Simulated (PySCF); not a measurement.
NICS in rings of unrelated molecules.

NICS is the negative of the GIAO shielding at a point without a nucleus: at the ring centre (0) and 1 Å above and below it (1); zz is the component along the ring normal. Level: GIAO PBE0/pcSseg-1 (PySCF, non-relativistic, gas phase) on the PBE0-D3(BJ)/def2-SVP geometries, one conformer each. Atom numbers follow the mapped SMILES.

Problem. Order these rings by mean NICS(1)zz, lowest (most negative) first (ppm).
A. ring N4–N5–C6–C7–C12–B13 in `[NH2:1][C:2](=[S:3])[N:4]1[N:5]=[CH:6][c:7]2[cH:8][cH:9][cH:10][cH:11][c:12]2[B:13]1[OH:14]`
B. ring C4–C5–C6–O7–B8–O9 in `[CH3:1][C:2](=[S:3])[C@@H:4]1[CH2:5][CH2:6][O:7][BH:8][O:9]1`
C. ring C4–C5–O6–B7–O8–C9 in `[CH3:1][C:2](=[S:3])[CH:4]1[CH2:5][O:6][BH:7][O:8][CH2:9]1`
D. ring C2–C3–Si4 in `[C:1]1[C:2]2[C:3][Si:4]12`
E. ring C9–C10–C11–C12–C13–C14 in `[CH3:1][C:2]1([CH3:3])[CH2:4][CH2:5][P@:6]([CH3:7])(=[O:8])[c:9]2[cH:10][cH:11][cH:12][cH:13][c:14]21`
F. ring C1–C2–O3–Si4–O5 in `[CH2:1]1[CH2:2][O:3][SiH2:4][O:5]1`
G. ring C3–C4–C5–C6 in `[CH3:1][C@@H:2]([CH:3]1[CH2:4][CH2:5][CH2:6]1)[S@@:7]([CH3:8])=[O:9]`

Solution. D (-32.1), E (-26.6), A (-6.6), F (-5.4), C (-0.6), B (1.1), G (4.1).

```
                      SMILES                                                                         ring  NICS(0)  NICS(1)  NICS(1)zz  HOMA  rms pucker (Å)  ring atoms with four or more neighbours
           [C]1[C]2[C][Si]12                             3-membered ring with Si; formal bonds all single     -5.0    -15.1      -32.1     –            0.00                                        0
CC1(C)CC[P@](C)(=O)c2ccccc21                             6-membered carbocycle; formal bonds all aromatic     -8.5    -11.3      -26.6  0.96            0.01                                        0
      NC(=S)N1N=Cc2ccccc2B1O  6-membered ring with B and 2 N; formal bonds 1 aromatic, 1 double, 4 single     -1.3     -4.5       -6.6     –            0.03                                        0
                C1CO[SiH2]O1                     5-membered ring with 2 O and Si; formal bonds all single     -7.5     -2.6       -5.4     –            0.13                                        3
              CC(=S)C1COBOC1                      6-membered ring with B and 2 O; formal bonds all single     -2.1     -1.7       -0.6     –            0.20                                        3
         CC(=S)[C@@H]1CCOBO1                      6-membered ring with B and 2 O; formal bonds all single     -1.7     -1.5        1.1     –            0.19                                        3
   C[C@@H](C1CCC1)[S@@](C)=O                               4-membered carbocycle; formal bonds all single     -2.2     -1.3        4.1     –            0.13                                        4
```

NICS(0) gives another order. The isotropic NICS(1) gives the same order. HOMA uses Krygowski's 1993 parameters; it is left out where a ring has a four-coordinate atom, a triple bond, no multiple bond or a kind of bond without parameters. NICS(1) and NICS(1)zz are means over the two faces.

Time and hardware: 7 timed runs behind this (PBE0/pcSseg-1 NMR shielding; inputs of 4 to 31 atoms) needed 2.8 s to 1.9 min of wall time each (median 76 s), on one thread of various AMD EPYC, Arm Neoverse and Intel Xeon processors (where recorded). Some hosts were shared with other jobs.
